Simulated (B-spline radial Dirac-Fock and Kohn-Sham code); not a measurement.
## Radiative decay of the L2 hole in Ac³⁺

System: the Ac³⁺ ion, configuration 1s2 2s2 2p6 3s2 3p6 3d10 4s2 4p6 4d10 4f14 5s2 5p6 5d10 6s2 6p6, inside a Watson sphere of charge -3 and radius 2 Å (a model of the Madelung potential; inside it an electron's potential energy is raised by 21.6 eV).

These are calculated numbers from a B-spline atomic structure program; the model is independent-particle radiative and Coulomb Auger rates from relativistic LDA hole-state orbitals, with Dirac-Fock energies.

```
 line  multipole  energy (eV)  width (meV)  share (%)
L2-M1         E1      14072.7         74.6       2.08
L2-M3         E2      15159.5         3.60      0.101
L2-M4         E1      15710.4         2760       77.0
L2-N1         E1      17806.0         20.1      0.561
L2-N3         E2      18152.2         1.06     0.0296
L2-N4         E1      18401.4          603       16.8
L2-N6         E2      18765.5         3.44     0.0959
L2-O1         E1      18803.6         5.03      0.140
L2-O4         E1      18998.1          110       3.08
L2-P1         E1      19042.4         1.05     0.0293
```

The listed lines hold 100.0 % of the radiative rate. The radiative width is 3.58 eV in the length form and 3.67 eV in the velocity form; the two differ because the transition energies are not eigenvalue differences of the potential that gave the orbitals.
